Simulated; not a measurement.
A set of 12 reactions (ligand exchange), with CCSD(T)/CBS values in kJ/mol:

```json
{"reaction": "`NB(O)[SiH2]F` + H₂Te → `NB(O)[TeH]` + `F[SiH3]`", "ΔE": "-56.6"}
{"reaction": "`ClB[SeH]` + `C[SeH]` → `C[Se]BCl` + H₂Se", "ΔE": "-6.6"}
{"reaction": "`[NH2][GeH2][O]BF` + `O[SiH2][SiH3]` → `FBO[SiH2][SiH3]` + `[NH2][GeH2][OH]`", "ΔE": "11.0"}
{"reaction": "`FC(Cl)=C=C[SiH3]` + `[OH][Al]([OH])[O][SiH3]` → `[OH][Al]([O][SiH3])[O][SiH3]` + `C=C=C(F)Cl`", "ΔE": "-100.4"}
{"reaction": "`[OH][Sn][O][SiH3]` + `[CH3][Ge][OH]` → `[CH3][Ge][O][SiH3]` + `[OH][Sn][OH]`", "ΔE": "7.6"}
{"reaction": "`[SiH3][Ga]([Cl])[Cl]` + `N=CF` → `F/C=N/[SiH3]` + `[Cl][GaH][Cl]`", "ΔE": "-16.1"}
{"reaction": "`C[SiH](N)NC#N` + H₂Se → `C[SiH](N)[SeH]` + `N#CN`", "ΔE": "8.0"}
{"reaction": "`OB[SiH3]` + `O[SiH2][SiH3]` → `OBO[SiH2][SiH3]` + SiH₄", "ΔE": "-167.4"}
{"reaction": "`COB(Cl)Cl` + H₂S → `COB(S)Cl` + HCl", "ΔE": "13.3"}
{"reaction": "`B[Se]C(C)O` + `O[SiH2]S` → `BO[SiH2]S` + `CC(O)[SeH]`", "ΔE": "-20.1"}
{"reaction": "`CB[SiH2]S` + H₂Se → `S[SiH2][SeH]` + `BC`", "ΔE": "-78.4"}
{"reaction": "`[NH2][AlH][CH2]Cl` + CH₃OH → `C[O][AlH][CH2]Cl` + NH₃", "ΔE": "-43.8"}
```

Calculated with an electronic-structure code (gas phase, PBE0-D4/def2-TZVP geometries, no zero-point term in ΔE). CCSD(T)/CBS is the MP2 limit (def2-TZVPP, def2-QZVPP) plus CCSD(T) − MP2 in def2-TZVPP, frozen cores. This one scheme is used for every species. Functionals use def2-TZVPP. B3LYP here is the variant with VWN-RPA as its local correlation; programs differ in this. def2 core potentials past Kr. For Ga, Ge, Se, Sn, Te outer-core shells are correlated without core-valence functions, which leaves a few kJ/mol of doubt a bond. Scalar relativity is left out up to krypton. Each species was taken in one conformer, which may not be the lowest. Close contacts that the SMILES don't draw, and that count in the energies: Cl···Al 2.70 Å in `[NH2][AlH][CH2]Cl`; Cl···Al 2.55 Å in `C[O][AlH][CH2]Cl`.

**Question.** Give the mean, mean absolute and largest difference (level minus CCSD(T)/CBS, kJ/mol) for: PBE-D4, r2SCAN-D4, B3LYP-D4, B2PLYP, r2SCAN, B3LYP, HF/def2-TZVPP, SCS-MP2/def2-TZVPP, CCSD(T)/def2-TZVPP, HF/def2-QZVPP, MP2/def2-QZVPP, SCS-MP2/def2-QZVPP, HF/CBS(def2), CCSD/CBS(def2). (Best estimate.)

**Answer.** Computed: 
```
             level  mean  mean absolute  largest
            PBE-D4   6.3            7.7     15.9
         r2SCAN-D4   1.5            2.2      9.0
          B3LYP-D4   0.6            2.8      9.6
            B2PLYP  -0.3            2.8     -5.3
            r2SCAN   1.6            2.2      8.9
             B3LYP   1.4            3.4     11.3
     HF/def2-TZVPP  -6.3            9.7    -26.9
SCS-MP2/def2-TZVPP  -2.5            4.0    -10.3
CCSD(T)/def2-TZVPP   0.7            2.0      4.8
     HF/def2-QZVPP  -6.8           10.5    -29.1
    MP2/def2-QZVPP  -2.8            3.6    -11.2
SCS-MP2/def2-QZVPP  -3.0            4.0    -11.0
      HF/CBS(def2)  -6.9           10.6    -29.4
    CCSD/CBS(def2)  -0.7            1.4     -4.8
```

The largest T1 diagnostic in the set is 0.018, for `[OH][Sn][OH]` (customary mark 0.02).

CCSD(T)/CBS is a level of theory with its own doubt, and the functionals carry their triple-zeta basis error, so these figures describe this set and don't rank the functionals.

Wall-clock times of runs on species here (2 to 13 atoms): PBE-D4/def2-TZVPP single point (45 runs), 0.2 to 4.9 s each on 2 to 8 threads; B3LYP-D4/def2-TZVPP single point (45 runs), 0.25 to 10 s each on 2 to 8 threads; r2SCAN-D4/def2-TZVPP single point (45 runs), 0.45 to 8 s each on 2 to 8 threads; MP2/def2-QZVPP single point (30 runs), 6 to 34 s each on 2 to 8 threads, plus one NVIDIA H100 GPU for one of the runs; PBE0-D4/def2-TZVP relaxation (45 runs), 0.6 s to 4 min each on 2 to 8 threads, plus one NVIDIA H100 GPU for 3 of the runs; PBE0-D4/def2-TZVP vibrational analysis (35 runs), 1.5 s to 7.9 min each on 2 to 8 threads, plus one NVIDIA H100 GPU for one of the runs. They ran on various AMD EPYC, Arm Neoverse and Intel Xeon processors (where recorded). Some hosts and some GPUs were shared, so the times are rough. The program was a development build.
